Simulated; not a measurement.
trans-Ge(py)2F4 (C₁₀H₁₀F₄GeN₂), 27 atoms. Hardware: 2 threads of AMD EPYC 7R13 on a shared host and a share (18 GiB) of an NVIDIA H100 80GB HBM3.

Correlated methods freeze 25 core orbitals; core or outer-core shells of Ge are correlated, in sets that lack core-valence functions. Single mean-field runs in def2-TZVP are fitted with def2-universal-jkfit.

(1) How many basis functions does each of these runs have, and roughly what does it cost? PBE0-D4/def2-SVP, charge 0 singlet, energy, from earlier orbitals; LC-ωPBE (ω = 0.15 bohr⁻¹)/def2-SVP, charge 1 doublet at the geometry of the charge 0 singlet, energy, from earlier orbitals; LC-ωPBE (ω = 0.10 bohr⁻¹)/def2-SVP, charge 0 singlet, energy, from earlier orbitals; PBE-D4/def2-SVP, charge 0 singlet, relaxation, 4 steps; PBE-D4/def2-TZVP, charge 1 doublet at the geometry of the charge 0 singlet, energy, from earlier orbitals; PBE-D4/def2-SVP, charge 0 singlet, energy, from earlier orbitals; B97M-V/def2-TZVP, charge 0 singlet, energy, from earlier orbitals; CCSD(T)/def2-SVP, charge 0 singlet, energy, from earlier orbitals; r2SCAN0-D4/def2-TZVP, charge 0 singlet, energy, from earlier orbitals; r2SCAN-D4/def2-TZVP, charge 0 triplet at the geometry of the charge 0 singlet, energy, from earlier orbitals; LC-ωPBE (ω = 0.20 bohr⁻¹)/def2-SVP, charge -1 doublet at the geometry of the charge 0 singlet, energy, from earlier orbitals; LC-ωPBE (ω = 0.30 bohr⁻¹)/def2-SVP, charge 0 singlet, energy, from earlier orbitals.

Answers

(1) Other jobs shared the machine, so times can vary by a factor of up to 3. A dash marks memory too small to be measured apart from the calling script's.

| run | functions | fitting or Cholesky vectors | wall time | peak host memory (GiB) |
| --- | --- | --- | --- | --- |
| PBE-D4/def2-SVP, charge 0 singlet, energy, from earlier orbitals | 306 | 3447 | 2 s | – |
| LC-ωPBE (ω = 0.30 bohr⁻¹)/def2-SVP, charge 0 singlet, energy, from earlier orbitals | 306 | 3447 | 2.2 s | – |
| LC-ωPBE (ω = 0.10 bohr⁻¹)/def2-SVP, charge 0 singlet, energy, from earlier orbitals | 306 | 3447 | 2.6 s | 1.1 |
| PBE0-D4/def2-SVP, charge 0 singlet, energy, from earlier orbitals | 306 | 3084 | 2.8 s | – |
| r2SCAN0-D4/def2-TZVP, charge 0 singlet, energy, from earlier orbitals | 604 | 1658 | 3.1 s | 1.1 |
| PBE-D4/def2-TZVP, charge 1 doublet at the geometry of the charge 0 singlet, energy, from earlier orbitals | 604 | 1658 | 4 s | 1.1 |
| LC-ωPBE (ω = 0.20 bohr⁻¹)/def2-SVP, charge -1 doublet at the geometry of the charge 0 singlet, energy, from earlier orbitals | 306 | 3447 | 4.2 s | 1.1 |
| LC-ωPBE (ω = 0.15 bohr⁻¹)/def2-SVP, charge 1 doublet at the geometry of the charge 0 singlet, energy, from earlier orbitals | 306 | 3447 | 6 s | 1.1 |
| r2SCAN-D4/def2-TZVP, charge 0 triplet at the geometry of the charge 0 singlet, energy, from earlier orbitals | 604 | 1658 | 6.5 s | 1.3 |
| B97M-V/def2-TZVP, charge 0 singlet, energy, from earlier orbitals | 604 | 1658 | 7 s | 1.2 |
| PBE-D4/def2-SVP, charge 0 singlet, relaxation, 4 steps | 306 | 3447 | 8.5 s | – |
| CCSD(T)/def2-SVP, charge 0 singlet, energy, from earlier orbitals | 306 | 3084 | 20 s | – |
